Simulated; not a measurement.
Reactions of GeH8OSi2 (`[OH][GeH]([SiH3])[SiH3]`).

Calculated with an electronic-structure code (gas phase, PBE0-D4/def2-TZVP geometries, no zero-point term in ΔE). CCSD(T)/CBS adds triple-zeta CCSD(T) − MP2 to the extrapolated MP2 energy (def2 sets, frozen cores). This one scheme is used for every species. For Ge outer-core shells are correlated without core-valence functions, which leaves a few kJ/mol of doubt a bond. Scalar relativity is left out up to krypton. One conformer a species, not always the lowest.

(1) Order these by ΔE at CCSD(T)/CBS, lowest first. (An estimate is asked.)
A. `[OH][GeH]([SiH3])[SiH3]` → `[OH][GeH2][SiH3]` + `[SiH2]`
B. `[OH][GeH]([SiH3])[SiH3]` + `OC1=CC1` → `[SiH3]OC1=CC1` + `[OH][GeH2][SiH3]`
C. `[OH][GeH]([SiH3])[SiH3]` + H₂ → `[OH][GeH2][SiH3]` + SiH₄
D. `[OH][GeH]([SiH3])[SiH3]` + `O=C[SiH](O)Cl` → `O=C[SiH](Cl)O[SiH3]` + `[OH][GeH2][SiH3]`
E. `[OH][GeH]([SiH3])[SiH3]` → `[OH][GeH]` + `[SiH3][SiH3]`
F. `[OH][GeH]([SiH3])[SiH3]` + `N[SiH2][SiH2]Cl` → `[SiH3]N[SiH2][SiH2]Cl` + `[OH][GeH2][SiH3]`

Largest T1 diagnostic: 0.016, for `[OH][GeH]`.

Results:

(1) D (-84.1 kJ/mol), B (-63.6 kJ/mol), F (-34.6 kJ/mol), C (-0.8 kJ/mol), E (+126.8 kJ/mol), A (+255.2 kJ/mol).

Wall times of runs on species here (2 to 13 atoms): PBE0-D4/def2-TZVP relaxation (13 runs), 0.15 s to 1.7 min each; PBE0-D4/def2-TZVP vibrational analysis (12 runs), 0.15 s to 4 min each. They ran on 2 to 4 threads of various AMD EPYC, Arm Neoverse and Intel Xeon processors (where recorded). Some hosts were shared with other jobs. The program was a development build.
